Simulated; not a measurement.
Input (CCSD(T)/aug-cc-pVDZ):

Input:
```yaml
crystal:
  periodic: [false, false, false]
  atoms:
    - {symbol: C, position_ang: [1.58093010, 0.04953942, -0.02995235]}
    - {symbol: C, position_ang: [0.13464178, 0.21458987, 0.11555594]}
    - {symbol: C, position_ang: [-1.00848071, 0.68539638, 0.42164528]}
    - {symbol: C, position_ang: [-1.20181285, -0.59983899, -0.29285054]}
    - {symbol: H, position_ang: [1.92310216, -0.86717315, 0.45622775]}
    - {symbol: H, position_ang: [1.86685404, -0.00290909, -1.08319088]}
    - {symbol: H, position_ang: [2.09874659, 0.89600882, 0.42635425]}
    - {symbol: H, position_ang: [-1.43097948, -1.51079291, 0.25645335]}
    - {symbol: H, position_ang: [-1.48939321, -0.61325378, -1.34223451]}
basis:
  gaussian:
    orbitals: aug-cc-pVDZ
magnetization: {spin_polarized: true, initial_magnetization: 1}
correlation: {method: ccsd_t, electrons: outside_noble_gas}
```

End of the output:

```
mean field: 0.67 GiB planned
mean field evaluation 1: about -4193.8916 eV, gradient 2.1e1 eV
mean field evaluation 2: about -4193.8951 eV, gradient 2.1e1 eV
mean field evaluation 4: about -4196.8581 eV, gradient 2.7e0 eV
mean field evaluation 8: about -4196.9731 eV, gradient 4.1e-1 eV
mean field evaluation 16: about -4197.0080 eV, gradient 7.6e-3 eV
mean field evaluation 32: about -4197.0046 eV, gradient 1.6e-1 eV
mean field evaluation 64: about -4193.2609 eV, gradient 1.1e1 eV
mean field evaluation 96: about -4191.2263 eV, gradient 2.6e-2 eV
mean field evaluation 128: about -4195.1634 eV, gradient 3.7e-4 eV
mean field -4197.00800502 eV, -154.2371993502 hartree, gradient 2.9e-6 eV, S^2 0.867108; 4 other end points of the search recorded, 0 dependent functions left out
determinant -4197.00800502 eV, -154.2371993502 hartree, with singles and doubles -4212.62596896 eV, -154.8111489387 hartree
determinant -4195.16340659 eV, -154.1694116083 hartree, with singles and doubles -4210.44437431 eV, -154.7309768142 hartree
4 core orbitals not correlated
reference -4197.00800502 eV, -154.2371993502 hartree; 11, 10 occupied and 122, 123 virtual orbitals, 1375 factors
second order -14.38743117 eV of doubles, -0.00000000 eV of singles
coupled cluster: 1.56 GiB planned
cycle   1  -15.56531403 eV  change   -5.0e-1 eV  update   2.7e-2
cycle   2  -15.59076962 eV  change   -2.5e-2 eV  update   7.3e-3
cycle   3  -15.59333896 eV  change   -2.6e-3 eV  update   3.9e-3
cycle   4  -15.59445754 eV  change   -1.1e-3 eV  update   1.6e-3
cycle   5  -15.59561473 eV  change   -1.2e-3 eV  update   7.2e-4
cycle   6  -15.59618967 eV  change   -5.7e-4 eV  update   3.3e-4
cycle   7  -15.59650720 eV  change   -3.2e-4 eV  update   1.4e-4
cycle   8  -15.59666346 eV  change   -1.6e-4 eV  update   6.6e-5
cycle   9  -15.59669114 eV  change   -2.8e-5 eV  update   2.9e-5
cycle  10  -15.59669621 eV  change   -5.1e-6 eV  update   1.1e-5
coupled cluster: 1.57 GiB planned
perturbative correction -0.66597282 eV, -0.0244740497 hartree
Total energy: -4213.27067404 eV, -154.8348414137 hartree
```

The determinant is spin-contaminated: <S^2> is 0.87 against 0.75 for a pure state.
